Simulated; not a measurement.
Gas-phase electronic energies from the program, PBE0-D4/def2-TZVP geometries. CCSD(T)/CBS is the MP2 limit (def2-TZVPP, def2-QZVPP) plus CCSD(T) − MP2 in def2-TZVPP, frozen cores. DFT in def2-TZVPP. For Ti outer-core shells are correlated without core-valence functions, which leaves a few kJ/mol of doubt a bond. Scalar relativity is left out up to krypton. Each species was taken in one conformer, which may not be the lowest.

`CC1=CC(C(F)(F)F)=[O+][Ti-]([OH])([F])([F])[O]1` + `C#[C][Ti]([OH])([OH])[OH]` → `C#[C][Ti]([OH])([F])[F]` + `CC1=CC(C(F)(F)F)=[O+][Ti-]([OH])([OH])([OH])[O]1`  (redistribution)

```json
{"level": "BLYP-D4", "ΔE (kJ/mol)": "1.6"}
{"level": "PBE0-D4", "ΔE (kJ/mol)": "3.8"}
{"level": "PBE0", "ΔE (kJ/mol)": "4.3"}
{"level": "HF/def2-SVP", "ΔE (kJ/mol)": "9.5"}
{"level": "CCSD/def2-SVP", "ΔE (kJ/mol)": "7.5"}
{"level": "MP2/def2-TZVPP", "ΔE (kJ/mol)": "3.2"}
{"level": "SCS-MP2/def2-QZVPP", "ΔE (kJ/mol)": "4.0"}
{"level": "HF/CBS(def2)", "ΔE (kJ/mol)": "11.4"}
```

Q: What does CCSD(T)/CBS give? (An estimate is asked.)

A: Computed: +5.0 kJ/mol. The listed levels differ from it by -3.4, -1.2, -0.7, 4.5, 2.5, -1.8, -1.0, 6.4 kJ/mol.

Largest T1 diagnostic among the species: 0.024, so the coupled-cluster value is less sure than usual.

In def2-TZVPP, CCSD(T) changes the Hartree–Fock value by −6.5 kJ/mol (the triples alone add −1.4 kJ/mol) and MP2 changes it by −7.8 kJ/mol. From BLYP to BHLYP (50 % exact exchange), in def2-TZVPP and without D4, ΔE moves by +4.4 kJ/mol. Leaving LDA and LC-ωPBE aside and taking each functional with its dispersion term where it has one, the values, not all of them listed here, spread over 5.8 kJ/mol, from revPBE-D4 to BHLYP-D4.

CCSD(T)/CBS has its own doubt, a few kJ/mol and more with outer-core shells, so smaller differences from it don't rank the levels.

Wall times of runs on species here (8 to 21 atoms): BLYP-D4/def2-TZVPP single point (4 runs), 2.1 to 2.9 s each on 4 to 11 threads, plus one NVIDIA H100 GPU for 2 of the runs; CCSD(T)/def2-TZVPP single point (4 runs), 94 s to 5.1 min each on 4 to 11 threads, plus one NVIDIA H100 GPU for 2 of the runs. They ran on various AMD EPYC and Arm Neoverse processors. The hosts were shared with other jobs. The program was a development build.
